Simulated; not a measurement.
Fractional charge and spin in the 6s shell of astatine: the spin-up occupation runs from 0 to 1 and the spin-down occupation from 0 to 1; the fullest corner is At, [Xe] 4f14 5d10 6p(up 2.5, down 2.5) 6s(up 1, down 1). All-electron calculation, scalar-relativistic Kohn-Sham, r2SCAN, spin-polarised, spherical densities, finite nucleus; meta-GGA in the generalised Kohn-Sham scheme; Fermi nuclear charge, rms radius of each element as measured or else 0.836 A^(1/3) + 0.57 fm. Program: a radial shooting solver on a logarithmic mesh with Libxc functionals. Energy (eV) minus the two flat planes that join the four corners (they meet along the diagonal where the two added fractions sum to one electron); zero is where a piecewise linear energy would lie.

| down \ up | 0 | 0.25 | 0.5 | 0.75 | 1 |
|---|---|---|---|---|---|
| 0 | 0.000 | -0.892 | -1.185 | -0.886 | 0.000 |
| 0.25 | -0.892 | -1.084 | -0.687 | 0.290 | -0.815 |
| 0.5 | -1.185 | -0.687 | 0.388 | -0.625 | -1.079 |
| 0.75 | -0.886 | 0.290 | -0.625 | -0.986 | -0.803 |
| 1 | 0.000 | -0.815 | -1.079 | -0.803 | 0.000 |

Corners above the fullest one (they belong to At+ and the next ion): (up 1, down 0) 24.196 eV, (up 0, down 1) 24.196 eV, (up 0, down 0) 59.016 eV. With half an added electron in each spin the energy lies 0.388 eV from the planes, and with half an added electron in spin up alone -1.185 eV. The planes are only a guide here: the flat-plane condition holds for ground states with one frontier orbital, while this shell lies below other occupied shells, so the corners above the fullest one are inner-hole states and not the ground states of those ions.

Time and hardware: 15 timed runs behind this needed 0.22 to 0.26 s of wall time each (median 0.25 s), on one thread (processor not recorded).
